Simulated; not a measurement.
Species: boron nitride flake of 4 rings (pyrene shape) `B1NB2NBN3BNBN4BNB(N1)N2B34` (charge 0, multiplicity 1).

Question: Give a relaxed geometry from PBE0-D3(BJ)/def2-SVP.

Answer: the end point of this relaxation (outside a Z-matrix the atoms follow the SMILES, hydrogens last).
Z-matrix (Å, degrees):
```
B
N 1 1.4426
B 2 1.4467 1 120.14
N 3 1.4340 2 118.86 1 179.99
H 4 1.0113 3 119.45 2 -180.00
B 4 1.4239 5 118.14 3 -180.00
N 6 1.4239 4 117.75 5 180.00
H 7 1.0113 6 118.14 4 180.00
B 7 1.4340 8 119.45 6 -180.00
N 3 1.4364 4 122.88 5 0.00
H 10 1.0116 3 119.42 4 0.01
B 10 1.4175 11 117.79 3 -180.00
N 9 1.4364 7 122.88 8 0.00
H 13 1.0116 9 119.42 7 -0.01
B 13 1.4175 14 117.79 9 -180.00
N 15 1.4430 13 119.02 14 180.00
B 16 1.4386 15 120.42 13 -179.99
N 17 1.4239 16 118.68 15 180.00
H 18 1.0113 17 118.47 16 -180.00
B 18 1.4239 19 118.47 17 179.99
N 20 1.4386 18 118.68 19 180.00
H 17 1.2085 18 120.54 19 0.00
H 20 1.2085 18 120.54 19 -0.01
H 15 1.2087 13 120.38 14 0.00
H 12 1.2087 10 120.38 11 0.00
H 6 1.2098 4 121.12 5 0.00
```
